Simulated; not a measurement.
Nudged elastic band run: CH4FOSi, charge +1

The input (input.yaml):

```yaml
crystal:
  periodic: [false, false, false]
  atoms:
    - { symbol: O, position_ang: [-0.248694, 1.352025, -0.460159] }
    - { symbol: Si, position_ang: [0.701293, 0.171847, 0.65846] }
    - { symbol: C, position_ang: [0.180462, -1.436411, 0.028736] }
    - { symbol: F, position_ang: [-0.202635, -1.649771, -1.195606] }
    - { symbol: H, position_ang: [-1.208336, 1.534467, -0.423968] }
    - { symbol: H, position_ang: [0.182186, 1.924118, -1.122765] }
    - { symbol: H, position_ang: [0.092282, 0.466965, 1.978356] }
    - { symbol: H, position_ang: [0.503443, -2.363241, 0.536945] }
total_charge: 1
basis:
  gaussian: { orbitals: def2-SVP }
hamiltonian:
  xc: b3lyp
neb:
  order_check: false
  images: 5
  f_tol: 0.05
  max_iterations: 60
  initial_path: idpp
  spring: 20.0
  final_atoms:
    - { symbol: O, position_ang: [-0.24863714, 1.35245838, -0.45864726] }
    - { symbol: Si, position_ang: [0.70064185, 0.17171452, 0.65952869] }
    - { symbol: C, position_ang: [0.18015299, -1.43588384, 0.02813413] }
    - { symbol: F, position_ang: [-0.19886281, -1.64845928, -1.19773871] }
    - { symbol: H, position_ang: [0.18237112, 1.9270894, -1.11891894] }
    - { symbol: H, position_ang: [-1.20968139, 1.52860428, -0.42881371] }
    - { symbol: H, position_ang: [0.09203626, 0.46726917, 1.97972095] }
    - { symbol: H, position_ang: [0.50198011, -2.36279362, 0.53673386] }
```

Run as:

```bash
$ dft run input.yaml --threads 1 --pin off --max-ram 2048MiB --backend cpu --events-out ev --progress --plain --runs-dir out
```

Output, in part (warnings, iteration lines, the closing report on the highest movable image, with atoms numbered from 0):

```
NEB end point (image 0): max|allowed force component| = 4.987e-3 eV/Å (the criterion of neb.relax_end_points is 1.000e-2)
NEB end point (image 6): max|allowed force component| = 7.300e-3 eV/Å (the criterion of neb.relax_end_points is 1.000e-2)
NEB iter   1: max|band force component| = 1.019e0 eV/Å  barrier→ = 0.2112 eV  barrier← = 0.2112 eV  Δτ_max = 0.1155 Å  (183 SCF iters)
NEB iter   2: max|band force component| = 6.147e-1 eV/Å  barrier→ = 0.1303 eV  barrier← = 0.1303 eV  Δτ_max = 0.2000 Å  (129 SCF iters)
NEB iter   3: max|band force component| = 1.591e0 eV/Å  barrier→ = 0.3357 eV  barrier← = 0.3357 eV  Δτ_max = 0.1029 Å  (143 SCF iters)
NEB iter   4: max|band force component| = 6.692e-1 eV/Å  barrier→ = 0.0896 eV  barrier← = 0.0896 eV  Δτ_max = 0.1016 Å  (147 SCF iters)
NEB iter   5: max|band force component| = 1.657e-1 eV/Å  barrier→ = 0.0652 eV  barrier← = 0.0652 eV  CI = image 3  Δτ_max = 0.0352 Å  (133 SCF iters)
NEB iter   6: max|band force component| = 1.448e-1 eV/Å  barrier→ = 0.0625 eV  barrier← = 0.0624 eV  CI = image 3  Δτ_max = 0.0801 Å  (131 SCF iters)
NEB iter   7: max|band force component| = 1.393e-1 eV/Å  barrier→ = 0.0604 eV  barrier← = 0.0604 eV  CI = image 3  Δτ_max = 0.0502 Å  (133 SCF iters)
NEB iter   8: max|band force component| = 1.414e-1 eV/Å  barrier→ = 0.0600 eV  barrier← = 0.0600 eV  CI = image 3  Δτ_max = 0.0251 Å  (131 SCF iters)
NEB iter   9: max|band force component| = 7.003e-2 eV/Å  barrier→ = 0.0598 eV  barrier← = 0.0598 eV  CI = image 3  Δτ_max = 0.0368 Å  (132 SCF iters)
NEB iter  10: max|band force component| = 3.900e-2 eV/Å  barrier→ = 0.0597 eV  barrier← = 0.0597 eV  CI = image 3  Δτ_max = 0.0000 Å  (265 SCF iters)
Total energy: -13727.60228766 eV, -504.4800791684 hartree
Atom 0 at    -0.436175     1.293270    -0.358813 Å, force     0.025665    -0.018779     0.006656 eV/Å
Atom 1 at     0.421613     0.168200     0.893902 Å, force    -0.016851    -0.005293     0.004202 eV/Å
Atom 2 at     0.464685    -1.353522    -0.055445 Å, force     0.023324     0.015880     0.003598 eV/Å
Atom 3 at     0.462439    -1.332882    -1.368062 Å, force    -0.010511    -0.000366    -0.007455 eV/Å
Atom 4 at    -0.935905     2.105315    -0.151592 Å, force    -0.002900     0.000865    -0.006711 eV/Å
Atom 5 at    -0.305750     1.198156    -1.322573 Å, force    -0.013026     0.009288    -0.003759 eV/Å
Atom 6 at    -0.554827     0.209442     2.008995 Å, force     0.000991     0.001046     0.001029 eV/Å
Atom 7 at     0.883921    -2.287980     0.353587 Å, force    -0.006692    -0.002642     0.002441 eV/Å
Dipole moment:    -0.326721     0.756283     0.127160 e Å
```

The forces met the threshold. Another band between the same ends (5 images) ends at a top of the same energy, where a vibrational analysis finds 1 clearly imaginary mode. Limits of this set-up: the dipole of an ion depends on the origin.

Final band (atoms are numbered from 1 in the order of the input):

```
image  path coordinate (Å)  energy (kcal/mol)  dihedral H6–O1–Si2–C3 (°)
    0                 0.00                0.0                       -112
    1                 0.51                0.3                        -80
    2                 1.01                1.0                        -50
    3                 1.52                1.4                        -33
    4                 2.16                0.9                         -9
    5                 2.81                0.4                         33
    6                 3.45                0.0                         73
```

Time of the run: 2.1 min on 1 thread of Arm Neoverse V1, with other jobs on the host, peak memory 0.25 GiB.
